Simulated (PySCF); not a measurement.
All of these have the formula C4H8SSi. Computed with TDDFT PBE0/def2-SVPD, vertical, gas phase, core orbitals frozen in the response in PySCF 2.14.0, density-fitted response routines. Geometries: GFN2-xTB; one conformer of each isolated species. Triplets are in the Tamm–Dancoff approximation.

A. `C=C[C@@H]1C[Si@H]1S`
B. `C=C[SiH]1CSC1`
C. `CSC[SiH2]C#C`
D. `C#C[SiH2]SCC`

Lowest singlet levels (six at most, fewer where fewer were computed) with oscillator strengths:

1. 4.10 eV (f 0.000); 5.36 eV (f 0.000); 5.48 eV (f 0.001); 5.53 eV (f 0.018); 5.94 eV (f 0.004); 6.20 eV (f 0.028); T1 3.85 eV
2. 5.05 eV (f 0.012); 5.68 eV (f 0.004); 5.79 eV (f 0.004); 6.01 eV (f 0.005); 6.31 eV (f 0.015); 6.40 eV (f 0.013); T1 4.75 eV
3. 5.12 eV (f 0.000); 5.54 eV (f 0.001); 5.70 eV (f 0.014); 5.80 eV (f 0.011); 6.12 eV (f 0.000); 6.19 eV (f 0.000); T1 4.77 eV
4. 4.98 eV (f 0.137); 5.16 eV (f 0.029); 5.65 eV (f 0.074); 5.83 eV (f 0.024); 6.01 eV (f 0.017); 6.07 eV (f 0.109); T1 3.77 eV

**Question.** Which spectrum belongs to which structure?

**Answer.** 1 = B, 2 = D, 3 = C, 4 = A.
- A: S1 at 4.98 eV, HOMO→LUMO (81%); Löwdin shares by element: HOMO carbon 36% or more, silicon 16%, sulfur 14% (atoms not listed hold the other 34%); LUMO carbon 31% or more, sulfur 23%, silicon 18% (atoms not listed hold the other 28%); HOMO -6.27 and LUMO -0.34 eV.
- B: S1 at 4.10 eV, HOMO→LUMO (92%); Löwdin shares by element: HOMO sulfur 70%, carbon 20% or more; LUMO carbon 52% or more, silicon 12%, sulfur 11% (atoms not listed hold the other 25%); HOMO -6.22 and LUMO -0.99 eV; point group Cs, 2 of its 6 listed states under f = 0.0005.
- C: S1 at 5.12 eV, HOMO→LUMO (75%), HOMO→LUMO+2 (16%); Löwdin shares by element: HOMO sulfur 71%, carbon 20% or more; LUMO carbon 47% or more, silicon 20%, sulfur 8% (atoms not listed hold the other 25%); HOMO -6.41 and LUMO -0.20 eV; point group Cs, 3 of its 6 listed states under f = 0.0005.
- D: S1 at 5.05 eV, HOMO→LUMO (97%); Löwdin shares by element: HOMO sulfur 71%, carbon 13% or more, silicon 8%; LUMO carbon 47% or more, silicon 21%, sulfur 15% (atoms not listed hold the other 17%); HOMO -6.85 and LUMO -0.57 eV.
A and C have S1 within 0.14 eV of each other; their strongest listed levels stand at 4.98 eV (f 0.137) and 5.70 eV (f 0.014).
A and D have S1 within 0.07 eV of each other; their strongest listed levels stand at 4.98 eV (f 0.137) and 6.31 eV (f 0.015).
C and D have S1 within 0.08 eV of each other; their strongest listed levels stand at 5.70 eV (f 0.014) and 6.31 eV (f 0.015).

Run times: 4 timed runs behind this (TDDFT PBE0/def2-SVPD; inputs of 14 atoms) took 21 to 48 s of wall time each, on one thread of Arm Neoverse N1 or Arm Neoverse V2. The hosts were shared with other jobs.
